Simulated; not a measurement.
`BOC=C` and `C=C[O][AlH2]` differ in one element.

PBE0-D4/def2-TZVP geometries, multiplicity 1. Each molecule was computed in one conformer, which needn't be the lowest.

```json
{"property": "LUMO energy (B3LYP/def2-TZVPP) / eV", "`BOC=C`": "-1.08"}
{"property": "LUMO energy (PBE0/def2-TZVPP) / eV", "`BOC=C`": "-0.83"}
{"property": "HOMO energy (ωB97M-V/def2-TZVPP) / eV", "`BOC=C`": "-9.75"}
{"property": "zero-point energy (PBE0-D4/def2-TZVP) / kJ/mol", "`BOC=C`": "180.0"}
{"property": "HOMO–LUMO gap (ωB97M-V/def2-TZVPP) / eV", "`BOC=C`": "10.82"}
{"property": "LUMO energy (ωB97M-V/def2-TZVPP) / eV", "`BOC=C`": "1.07"}
```

Give the same properties after the change, and the shifts. (An estimate is asked.)

The calculation gave: 
```json
{"property": "LUMO energy (B3LYP/def2-TZVPP) / eV", "`C=C[O][AlH2]`": "-1.51", "shift": "-0.43"}
{"property": "LUMO energy (PBE0/def2-TZVPP) / eV", "`C=C[O][AlH2]`": "-1.29", "shift": "-0.46"}
{"property": "HOMO energy (ωB97M-V/def2-TZVPP) / eV", "`C=C[O][AlH2]`": "-9.02", "shift": "0.73"}
{"property": "zero-point energy (PBE0-D4/def2-TZVP) / kJ/mol", "`C=C[O][AlH2]`": "157.7", "shift": "-22.3"}
{"property": "HOMO–LUMO gap (ωB97M-V/def2-TZVPP) / eV", "`C=C[O][AlH2]`": "9.33", "shift": "-1.49"}
{"property": "LUMO energy (ωB97M-V/def2-TZVPP) / eV", "`C=C[O][AlH2]`": "0.30", "shift": "-0.77"}
```

With PBE0 the HOMO rises by 0.73 eV and the LUMO falls by 0.46 eV, so the gap narrows by about 1.19 eV. PBE moves the HOMO by 0.75 eV and ωB97M-V by 0.73 eV.

B3LYP here is the variant with VWN-RPA as its local correlation; programs differ in this.

Positive LUMOs are unbound, so they and the gaps depend on the basis.

Wall times of runs on species here (9 atoms): PBE0-D4/def2-TZVPP single point (2 runs), 0.9 to 3.2 s each; B97M-V/def2-TZVPP single point (2 runs), 2.2 to 10 s each; wB97M-V/def2-TZVPP single point (2 runs), 2.6 to 13 s each; PBE0-D4/def2-TZVP relaxation (2 runs), 6 to 37 s each; PBE0-D4/def2-TZVP vibrational analysis (2 runs), 33 s to 2.1 min each. They ran on 2 to 4 threads of Arm Neoverse V1 (where recorded). Some hosts were shared, and the program was a development build.
